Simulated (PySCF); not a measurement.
BeF₂ (SMILES [F][Be][F]), singlet, at a GFN2-xTB geometry (such geometries of metal compounds can be far from the true shape).

Here is a job for PySCF.
```python
from pyscf import gto, scf

mol = gto.M(
    atom='''
Be    0.00000000    0.00000000    0.00000000
F    -0.00000000   -0.00000000   -1.36953917
F     0.00000000    0.00000000    1.36953917
''',
    basis='6-31g',
    verbose=4,
)

mf = scf.RHF(mol)
mf.kernel()
mf.analyze()
```

Work out the nuclear repulsion energy from the coordinates above (it depends on neither method nor basis).

43.4690 Eh

Estimate the HOMO-LUMO gap that HF/6-31G returns for this input.

20.00 eV
